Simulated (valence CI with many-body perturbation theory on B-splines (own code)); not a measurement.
**E1 line list for Ac⁸⁴⁺**

Computed by valence CI with perturbative core correlation (CI+MBPT): three valence electrons over a frozen Dirac-Fock core [He], a basis of 11 s, 11 p, 9 d, 7 f, 5 g, 2 h, 1 i functions for each j, with the one-electron correlation potential Σ1 (screened to all orders), the two-electron term Σ2, the three-electron term Σ3, Breit, model QED; selected single and double excitations, second order for the rest (own B-spline code, finite nucleus).

The last digits are not significant, and no measured levels were compared; by estimate large intervals hold to a few tenths of a per cent, small ones and those within an open d or f shell to about a per cent.

Lines 1 to 50 of 285 in falling wavelength, among levels below 1642.5 Ry, chosen from the strongest by gf and those to the six lowest levels. Wavelengths and rates use the calculated energies. Electric multipoles are in the length gauge, E1 and E2 with the static RPA response of the core. Weak lines are less certain than strong ones. Lines between different terms over intervals too small for the method are left out, as are lines whose strength nearly cancels. The highest levels of a list are the least certain.

Levels are named by their leading jj configuration (3d3/2^4 stands for four electrons in 3d with j = 3/2), which in mixed levels can hold well under half, so a name can repeat and another be missing. Letters in brackets count levels of one name in rising energy.

```csv
λ vac (Å),Upper,Lower,A (s⁻¹),S (a.u.) with core polarisation,S without
45.79,(2s 2p1/2 2p3/2) J=3/2 [a],(2s^2 2p3/2) J=3/2,2.15e+09,4.08e-04,4.08e-04
39.50,(2s 2p1/2 2p3/2) J=5/2,(2s^2 2p3/2) J=3/2,1.34e+10,2.44e-03,2.45e-03
38.98,(2p1/2^2 3d5/2) J=5/2,(2p1/2^2 3p3/2) J=3/2,2.00e+11,3.51e-02,3.52e-02
38.83,(2s 2p3/2 3d5/2) J=7/2 [a],(2s 2p3/2 3p3/2) J=5/2 [a],1.27e+11,2.93e-02,2.93e-02
38.71,(2p1/2 2p3/2 3d5/2) J=7/2 [b],(2p1/2 2p3/2 3p3/2) J=5/2 [b],1.25e+11,2.86e-02,2.86e-02
38.47,(2p1/2 2p3/2 3d5/2) J=7/2 [a],(2p1/2 2p3/2 3p3/2) J=5/2 [a],1.85e+11,4.15e-02,4.15e-02
38.47,(2s 2p3/2 3d5/2) J=9/2,(2s 2p3/2 3p3/2) J=7/2,1.86e+11,5.24e-02,5.24e-02
38.25,(2s 2p1/2 3d5/2) J=5/2 [a],(2s 2p1/2 3p3/2) J=3/2 [a],1.87e+11,3.11e-02,3.11e-02
38.14,(2p1/2 2p3/2 3d5/2) J=9/2,(2p1/2 2p3/2 3p3/2) J=7/2,1.67e+11,4.57e-02,4.57e-02
38.07,(2s 2p1/2 3d5/2) J=7/2,(2s 2p1/2 3p3/2) J=5/2,1.52e+11,3.32e-02,3.32e-02
37.97,(2s 2p3/2 3d5/2) J=5/2 [b],(2s 2p3/2 3p3/2) J=3/2 [b],1.79e+11,2.90e-02,2.90e-02
37.62,(2s 2p1/2 3d5/2) J=5/2 [b],(2s 2p1/2 3p3/2) J=3/2 [b],1.70e+11,2.67e-02,2.67e-02
37.50,(2s 2p3/2 3d5/2) J=7/2 [b],(2s 2p3/2 3p3/2) J=5/2 [b],2.17e+11,4.52e-02,4.52e-02
37.34,(2s^2 3d5/2) J=5/2,(2s^2 3p3/2) J=3/2,2.21e+11,3.40e-02,3.40e-02
32.56,(2s 2p1/2^2) J=1/2,(2s^2 2p1/2) J=1/2,4.35e+10,1.48e-03,1.49e-03
31.79,(2p1/2^2 2p3/2) J=3/2,(2s 2p1/2 2p3/2) J=1/2,2.10e+10,1.33e-03,1.33e-03
30.03,(2s 2p1/2 2p3/2) J=1/2,(2s^2 2p3/2) J=3/2,2.97e+10,7.93e-04,7.94e-04
30.01,(2s 2p1/2 2p3/2) J=3/2 [b],(2s^2 2p3/2) J=3/2,2.14e+10,1.14e-03,1.14e-03
25.36,(2p1/2^2 2p3/2) J=3/2,(2s 2p1/2 2p3/2) J=5/2,1.18e+11,3.80e-03,3.81e-03
23.30,(2p1/2^2 2p3/2) J=3/2,(2s 2p1/2 2p3/2) J=3/2 [a],2.89e+10,7.22e-04,7.23e-04
11.74,(2p1/2 2p3/2 3d3/2) J=5/2 [b],(2p1/2 2p3/2 3p1/2) J=3/2 [b],3.29e+12,1.58e-02,1.58e-02
11.70,(2s 2p1/2 3d3/2) J=3/2 [b],(2s 2p1/2 3p1/2) J=1/2 [b],3.11e+12,9.84e-03,9.84e-03
11.67,(2p1/2 2p3/2 3d3/2) J=3/2 [b],(2p1/2 2p3/2 3p1/2) J=3/2 [b],3.46e+12,1.09e-02,1.09e-02
11.65,(2s 2p1/2 3d3/2) J=1/2,(2s 2p1/2 3p1/2) J=1/2 [b],4.47e+12,6.97e-03,6.97e-03
11.40,(2s 2p3/2 3d3/2) J=5/2 [a],(2s 2p3/2 3p1/2) J=3/2 [a],2.71e+12,1.19e-02,1.19e-02
11.39,(2s 2p3/2 3d3/2) J=5/2 [a],(2s 2p3/2 3p1/2) J=5/2,3.11e+12,1.36e-02,1.36e-02
11.36,(2s 2p3/2 3d3/2) J=3/2 [b],(2s 2p3/2 3p1/2) J=3/2 [b],2.45e+12,7.10e-03,7.10e-03
11.35,(2s 2p3/2 3d3/2) J=3/2 [b],(2s 2p3/2 3p1/2) J=1/2,3.15e+12,9.12e-03,9.12e-03
11.32,(2s 2p3/2 3d3/2) J=5/2 [b],(2s 2p3/2 3p1/2) J=3/2 [b],5.93e+12,2.55e-02,2.55e-02
11.31,(2s 2p3/2 3d3/2) J=3/2 [a],(2s 2p3/2 3p1/2) J=3/2 [a],4.75e+12,1.36e-02,1.36e-02
11.30,(2s^2 3d3/2) J=3/2,(2s^2 3p1/2) J=1/2,5.76e+12,1.64e-02,1.64e-02
11.29,(2s 2p3/2 3d3/2) J=7/2,(2s 2p3/2 3p1/2) J=5/2,5.85e+12,3.32e-02,3.32e-02
11.28,(2p1/2^2 3d3/2) J=3/2,(2p1/2^2 3p1/2) J=1/2,5.95e+12,1.69e-02,1.69e-02
11.26,(2p1/2 2p3/2 3d3/2) J=5/2 [a],(2p1/2 2p3/2 3p1/2) J=3/2 [a],4.68e+12,1.98e-02,1.98e-02
11.26,(2p1/2 2p3/2 3d3/2) J=3/2 [a],(2p1/2 2p3/2 3p1/2) J=3/2 [a],2.32e+12,6.52e-03,6.52e-03
11.25,(2s 2p1/2 3d3/2) J=3/2 [a],(2s 2p1/2 3p1/2) J=1/2 [a],5.71e+12,1.60e-02,1.60e-02
11.22,(2s 2p3/2 3d3/2) J=1/2 [a],(2s 2p3/2 3p1/2) J=3/2 [a],6.23e+12,8.69e-03,8.69e-03
11.22,(2p1/2 2p3/2 3d3/2) J=7/2,(2p1/2 2p3/2 3p1/2) J=5/2,6.03e+12,3.36e-02,3.36e-02
11.21,(2s 2p1/2 3d3/2) J=5/2,(2s 2p1/2 3p1/2) J=3/2,5.93e+12,2.47e-02,2.47e-02
11.20,(2p1/2 2p3/2 3d3/2) J=3/2 [a],(2p1/2 2p3/2 3p1/2) J=1/2,3.36e+12,9.31e-03,9.31e-03
11.18,(2p1/2 2p3/2 3p3/2) J=3/2 [a],(2p1/2 2p3/2 3s) J=3/2 [b],3.99e+12,1.10e-02,1.10e-02
11.18,(2s 2p3/2 3d3/2) J=1/2 [b],(2s 2p3/2 3p1/2) J=1/2,5.28e+12,7.27e-03,7.27e-03
11.17,(2s 2p3/2 3p3/2) J=3/2 [a],(2s 2p3/2 3s) J=3/2 [a],7.06e+12,1.94e-02,1.94e-02
11.14,(2s 2p1/2 3p3/2) J=3/2 [b],(2s 2p1/2 3s) J=1/2 [b],4.80e+12,1.31e-02,1.31e-02
11.10,(2s 2p1/2 3p3/2) J=1/2,(2s 2p1/2 3s) J=1/2 [b],7.47e+12,1.01e-02,1.01e-02
11.10,(2p1/2 2p3/2 3p3/2) J=7/2,(2p1/2 2p3/2 3s) J=5/2,8.19e+12,4.43e-02,4.43e-02
11.10,(2p1/2 2p3/2 3d3/2) J=1/2 [a],(2p1/2 2p3/2 3p1/2) J=1/2,5.51e+12,7.43e-03,7.44e-03
11.07,(2p1/2 2p3/2 3p3/2) J=5/2 [a],(2p1/2 2p3/2 3s) J=3/2 [a],8.73e+12,3.51e-02,3.51e-02
11.06,(2s 2p3/2 3p3/2) J=5/2 [b],(2s 2p3/2 3s) J=3/2 [b],8.62e+12,3.45e-02,3.45e-02
11.02,(2p1/2 2p3/2 3d3/2) J=5/2 [b],(2p1/2 2p3/2 3p1/2) J=5/2,2.10e+12,8.35e-03,8.35e-03
```

Time and hardware: the calculation behind this took 1.9 min of wall time on one thread of Intel Xeon Platinum 8581C (Emerald Rapids). The host was shared, so the time is rough.
